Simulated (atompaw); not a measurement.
Pseudopotential generation for Po (Z = 84): PAW (atompaw), PBE, scalar-relativistic.

Input for atompaw 4.2.0.5:

```
Po 84
GGA-PBE scalarrelativistic loggrid 2001 logderivrange -3 5 201
6 6 5 4 0 0
6 1 4
0 0 0
c
c
c
c
c
v
c
c
c
c
v
c
c
c
c
1
2.55 2.10 2.25 2.20
y
0.4
n
y
0.85
n
bloechl besselshape
2 0 troulliermartins
PWSCFOUT
UPFDX 0.0125d0 UPFXMIN -7.d0 UPFZMESH 84.d0
END
```

Command:

```bash
atompaw < Po.input > Po.log
```

Output (summary file):

```
[... start of the log left out ...]
   6  1      4.0000000E+00 -4.1321413E-01

 Total energy
   Total                    :   -44385.43198287689302
   Valence                  :     -816.43472613151300

 PAW parameters:
       lmax =            1
         rc =    2.5636612664024230
        irc =         1502
   rc_shape =    2.1135567022184008
    rc_vloc =    2.2644317385312775
    rc_core =    2.2028306506059501
   Vloc: Norm-conserving Troullier-Martins with l= 2;e=   0.0000E+00
   Projector type: Bloechl + Gram-Schmidt ortho.
   Bessel compensation charge shape zeroed at   2.1136E+00

 Number of basis functions     4
 No.   n  nodes  l      Energy         Cp coeff         Occ
  1    6    5    0   -0.1243044E+01 -0.1978243E+02  0.2000000E+01
  2  999    6    0    0.4000000E+00 -0.2177789E+02  0.0000000E+00
  3    6    4    1   -0.4132141E+00 -0.1065827E+02  0.4000000E+01
  4  999    5    1    0.8500000E+00  0.1016860E+02  0.0000000E+00

 Eigenvalues of overlap operator (in the basis of projectors):
    1       -9.08725981E-06
    2        3.04380450E-06
    3        5.62058707E-04
    4        1.32816262E-02

The overlap operator has at least one negative eigenvalue!
It might be not positive definite...
Program is stopping.
This probably means that your projectors are too similar
or that your PAW basis is incomplete.
Advice: try to change your input parameters (f.i. : reference energies).
```

The run stopped because the overlap operator built from these waves and projectors is not positive definite.

The run took about 13 s on one core of a shared server CPU.
